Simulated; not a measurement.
The numbers below are computed, except where a source is named.
Trend from Rf4+ to Hs4+: ionisation energy by Delta-SCF between NIST ground configurations, and size. Code: a radial shooting solver on a logarithmic mesh with Libxc functionals. Model: scalar-relativistic Kohn-Sham, PBE, spin-polarised, spherical densities, finite nucleus; open shells are filled with parallel spins first (spin-orbit coupling, left out, can overturn this in heavy ions); Fermi nuclear charge, rms radius of each element as measured or else 0.836 A^(1/3) + 0.57 fm.

| species | configuration | IE (eV) | NIST (eV) | kind | -e(HOMO) (eV) | outermost | <r> outermost (bohr) |
|---|---|---|---|---|---|---|---|
| Rf4+ | [Rn] 5f14 | 65.644 | 64 | theory | 56.286 (5f) | 6p | 1.42 |
| Db4+ | [Rn] 5f14 6d1 | 44.007 | 43 | theory | 38.502 (6d) | 6d | 1.95 |
| Sg4+ | [Rn] 5f14 6d2 | 46.604 | 47.2 | semi-emp. | 40.912 (6d) | 6d | 1.88 |
| Bh4+ | [Rn] 5f14 6d3 | 49.125 | 49.0 | semi-emp. | 43.249 (6d) | 6d | 1.81 |
| Hs4+ | [Rn] 5f14 6d4 | 51.577 | 51.2 | semi-emp. | 45.521 (6d) | 6d | 1.75 |

Reference values: NIST Atomic Spectra Database (exp. = measured, semi-emp. = semi-empirical, theory = theoretical value adopted there). Open shells are spherical and high-spin; term and fine-structure splittings are not resolved. Spin-orbit splitting is averaged out at the scalar-relativistic level.

Timing: 10 timed runs behind this needed 0.36 to 0.41 s of wall time each (median 0.39 s), on one thread (processor not recorded).
